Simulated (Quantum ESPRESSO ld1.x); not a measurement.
Results of a calculation; reference values are marked as such.
Md III, 99 electrons, occupied as [Hg] 5f14 6p5 (not the ground configuration). Code: ld1.x of Quantum ESPRESSO 7.5. Model: scalar-relativistic Kohn-Sham, LDA (Slater exchange, Perdew-Wang correlation), spin-polarised, spherical densities, point nucleus; open shells are filled with parallel spins first.

Normalised radial functions P(r) = r R(r), r in bohr:

r,6p up,5f up,7s up
0.0005831,0.0014,0.0000,0.0247
0.0007966,0.0022,0.0000,0.0297
0.001088,0.0036,0.0000,0.0352
0.001499,0.0059,0.0000,0.0412
0.002048,0.0095,0.0000,0.0469
0.002797,0.0153,0.0000,0.0517
0.003821,0.0244,0.0000,0.0542
0.005263,0.0388,0.0000,0.0521
0.00719,0.0594,0.0001,0.0429
0.009822,0.0877,0.0002,0.0242
0.01353,0.1234,0.0007,-0.0059
0.01848,0.1579,0.0021,-0.0419
0.02525,0.1750,0.0060,-0.0722
0.03477,0.1459,0.0168,-0.0755
0.0475,0.0463,0.0427,-0.0317
0.06489,-0.1108,0.0991,0.0505
0.08864,-0.2319,0.2042,0.1095
0.1221,-0.1635,0.3636,0.0582
0.1668,0.1172,0.5119,-0.0875
0.2278,0.3296,0.5173,-0.1461
0.3138,0.1092,0.2305,0.0263
0.4286,-0.3629,-0.3046,0.2096
0.5856,-0.4211,-0.8223,0.0788
0.8064,0.1723,-1.0279,-0.2518
1.102,0.7888,-0.8890,-0.3057
1.505,0.9158,-0.6070,0.0385
2.056,0.6260,-0.3449,0.4839
2.832,0.2630,-0.1577,0.6709
3.869,0.0658,-0.0559,0.5009
5.285,0.0083,-0.0133,0.2166
7.278,0.0004,-0.0017,0.0474
9.943,0.0000,-0.0001,0.0048

6p up: eigenvalue -40.368 eV, 4 radial nodes at r = 0.0525, 0.149, 0.337, 0.748 bohr, <r> = 1.58 bohr, 90 % of the charge inside 2.30 bohr. 5f up: eigenvalue -19.334 eV, 1 radial node at r = 0.363 bohr, <r> = 1.10 bohr, 90 % of the charge inside 1.79 bohr. 7s up (empty): eigenvalue -16.186 eV, 6 radial nodes at r = 0.0128, 0.0541, 0.139, 0.303, 0.632, 1.47 bohr, <r> = 3.13 bohr, 90 % of the charge inside 4.47 bohr.

Cost: the calculation behind this took 1.2 s (wall time) on one thread (processor not recorded).
